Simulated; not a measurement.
Reactions of `CO[SiH2]OC`.

Isolated molecules relaxed with PBE0-D4/def2-TZVP; ΔE leaves out vibrations. CCSD(T)/CBS adds triple-zeta CCSD(T) − MP2 to the extrapolated MP2 energy (def2 sets, frozen cores). This one scheme is used for every species. DFT in def2-TZVPP. For Se outer-core shells are correlated without core-valence functions, which leaves a few kJ/mol of doubt a bond. Scalar relativity is left out up to krypton. One conformer a species, not always the lowest.

| reaction | PBE-D4 (kcal/mol) | CCSD(T)/CBS(def2) (kcal/mol) |
| --- | --- | --- |
| `CO[SiH2]OC` + `CC(=O)O` → `CO[SiH2]OC(C)=O` + CH₃OH | 4.0 | 3.0 |
| `CO[SiH2]OC` → `CO[Si]OC` + H₂ | 34.5 | 38.9 |
| `CO[SiH2]OC` + `F[CH2][AlH][F]` → `CO[SiH2]F` + `C[O][AlH][CH2]F` | 1.2 | 1.3 |
| `CO[SiH2]OC` → CH₃OH + `CO[SiH]` | 65.3 | 69.8 |
| `CO[SiH2]OC` + NH₃ → `CO[SiH2]N` + CH₃OH | 10.4 | 11.5 |
| `CO[SiH2]OC` + `O[SiH2]S` → `CO[SiH2]S[SiH2]O` + CH₃OH | 4.0 | 7.1 |
| `CO[SiH2]OC` + `[BH2][AlH2]` → `CO[SiH2][BH][AlH2]` + CH₃OH | 23.3 | 29.0 |
| `CO[SiH2]OC` + H₂Se → `CO[SiH2][SeH]` + CH₃OH | 9.0 | 11.3 |
| `CO[SiH2]OC` + `C[Si@H](O)O[Si@@H](O)F` → `CO[SiH2]O[SiH](O)F` + `CO[SiH](C)O` | 1.5 | 0.9 |
| `CO[SiH2]OC` + `C[SeH]` → `CO[SiH2][Se]C` + CH₃OH | 7.1 | 9.8 |

Largest T1 diagnostic: 0.015, for `CO[SiH]`.

Wall-clock times of runs on species here: PBE0-D4/def2-TZVP vibrational analysis (14 runs), 0.15 s to 3.4 min each. They ran on 2 to 4 threads of various AMD EPYC, Arm Neoverse and Intel Xeon processors (where recorded). Some shared hosts; development build.
